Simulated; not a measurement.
**Question.** Name a neutral molecule of C, F, Ge and H with LUMO energy (PBE/def2-TZVPP) between -0.45 and -0.15 eV and size of the dipole moment (ωB97M-V/def2-TZVPP) between 1.85 and 2.15 D (PBE0-D4/def2-TZVP geometry).

**Answer.** `F[CH](F)[GeH3]` (-0.17 eV, 1.87 D); `C[C](F)(F)[GeH3]` (-0.18 eV, 2.03 D). Other molecules can fit too; these were computed, each in one conformer that needn't be the lowest.

Wall time of a run on species here: PBE0-D4/def2-TZVP vibrational analysis, 2.2 min. It ran on 2 threads of Arm Neoverse V1. Shared host; development build.
